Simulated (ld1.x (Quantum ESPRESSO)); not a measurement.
How hard is this Ti (Z = 22) TM potential?

ld1.x (Quantum ESPRESSO) 7.5 input, shortened:

```
&input
   title='Ti', zed=22., rel=1, dft='PBE', iswitch=3,
   config='[Ar] 3d2 4s1 4p0'
 /
 &inputp
   pseudotype=2, tm=.true., lloc=-1, rcloc=0.75,
   nlcc=.true., new_core_ps=.true., rcore=0.80
 /
3
3S  1  0   2.00   0.00  0.95  0.95  0.0
3P  2  1   6.00   0.00  1.40  1.40  0.0
3D  3  2   2.00   0.00  1.15  1.15  0.0
 &test
   configts(1)='3s2 3p6 3d2 4s1 4p0'
 /
```

Occupied shells without a wave of their own: 4s. They enter only through the test configuration that unscreens the potential, and ld1.x also counts them in the model core charge.

The pseudo-atom Hamiltonian at the reference potential is diagonalised in spherical Bessel functions j_l(qr) that vanish at 20 bohr, with q² up to the cutoff. All-electron valence levels (Ry): 3s -5.1389, 4s -0.7608, 3p -3.3921, 4p -0.4855, 3d -0.8355.

**Question.** How do the lowest levels (Ry) of each channel move with the cutoff, and are there ghosts?

**Answer.**

```json
{"cutoff (Ry)": "8", "s #1": "-4.7557", "s #2": "-0.7349", "s #3": "-0.2209", "p #1": "-2.2136", "p #2": "-0.3802", "p #3": "-0.1235", "d #1": "-0.3028", "d #2": "-0.1007", "f #1": "-0.0647", "Σ f·Δε (mRy)": "8951.2"}
{"cutoff (Ry)": "15", "s #1": "-4.7934", "s #2": "-0.7573", "s #3": "-0.2273", "p #1": "-3.0468", "p #2": "-0.4518", "p #3": "-0.1432", "d #1": "-0.3513", "d #2": "-0.1156", "f #1": "-0.0647", "Σ f·Δε (mRy)": "3757.1"}
{"cutoff (Ry)": "21", "s #1": "-4.8547", "s #2": "-0.7582", "s #3": "-0.2275", "p #1": "-3.2681", "p #2": "-0.4724", "p #3": "-0.1487", "d #1": "-0.4020", "d #2": "-0.1289", "f #1": "-0.0647", "Σ f·Δε (mRy)": "2204.5"}
{"cutoff (Ry)": "35", "s #1": "-5.0237", "s #2": "-0.7654", "s #3": "-0.2288", "p #1": "-3.3885", "p #2": "-0.4861", "p #3": "-0.1525", "d #1": "-0.5066", "d #2": "-0.1495", "f #1": "-0.0647", "Σ f·Δε (mRy)": "927.5"}
{"cutoff (Ry)": "45", "s #1": "-5.0915", "s #2": "-0.7681", "s #3": "-0.2293", "p #1": "-3.3916", "p #2": "-0.4869", "p #3": "-0.1527", "d #1": "-0.5842", "d #2": "-0.1608", "f #1": "-0.0647", "Σ f·Δε (mRy)": "615.2"}
{"cutoff (Ry)": "60", "s #1": "-5.1242", "s #2": "-0.7686", "s #3": "-0.2294", "p #1": "-3.3918", "p #2": "-0.4871", "p #3": "-0.1528", "d #1": "-0.6948", "d #2": "-0.1733", "f #1": "-0.0647", "Σ f·Δε (mRy)": "327.4"}
{"cutoff (Ry)": "90", "s #1": "-5.1277", "s #2": "-0.7725", "s #3": "-0.2308", "p #1": "-3.3921", "p #2": "-0.4871", "p #3": "-0.1528", "d #1": "-0.8086", "d #2": "-0.1832", "f #1": "-0.0647", "Σ f·Δε (mRy)": "86.9"}
{"cutoff (Ry)": "110", "s #1": "-5.1324", "s #2": "-0.7773", "s #3": "-0.2325", "p #1": "-3.3921", "p #2": "-0.4871", "p #3": "-0.1528", "d #1": "-0.8292", "d #2": "-0.1847", "f #1": "-0.0647", "Σ f·Δε (mRy)": "31.6"}
{"cutoff (Ry)": "160", "s #1": "-5.1383", "s #2": "-0.7828", "s #3": "-0.2345", "p #1": "-3.3921", "p #2": "-0.4871", "p #3": "-0.1528", "d #1": "-0.8354", "d #2": "-0.1852", "f #1": "-0.0647", "Σ f·Δε (mRy)": "1.7"}
{"cutoff (Ry)": "200", "s #1": "-5.1385", "s #2": "-0.7830", "s #3": "-0.2345", "p #1": "-3.3921", "p #2": "-0.4871", "p #3": "-0.1528", "d #1": "-0.8354", "d #2": "-0.1852", "f #1": "-0.0647", "Σ f·Δε (mRy)": "1.2"}
{"cutoff (Ry)": "300", "s #1": "-5.1389", "s #2": "-0.7830", "s #3": "-0.2345", "p #1": "-3.3921", "p #2": "-0.4871", "p #3": "-0.1528", "d #1": "-0.8355", "d #2": "-0.1852", "f #1": "-0.0647", "Σ f·Δε (mRy)": "0.1"}
{"cutoff (Ry)": "400", "s #1": "-5.1390", "s #2": "-0.7831", "s #3": "-0.2345", "p #1": "-3.3921", "p #2": "-0.4871", "p #3": "-0.1528", "d #1": "-0.8355", "d #2": "-0.1852", "f #1": "-0.0647", "Σ f·Δε (mRy)": "0.0"}
```

Result: no extra level below or beside the all-electron valence levels (s, p, d, f tested); 10 mRy is reached at 140 Ry and 1 mRy at 230 Ry.

The potential misses its own reference levels by up to 0.3 eV. ld1.x takes every shell without a wave as core, so the model core holds the 4s electrons as well and exchange and correlation see them twice. This cancels in the reference configuration, but the file is broken for other ones, and its errors say nothing about a proper core correction. Its largest configuration-test error is -957 meV.

Time and hardware: the run behind this took 1.8 s on one thread (processor not recorded).
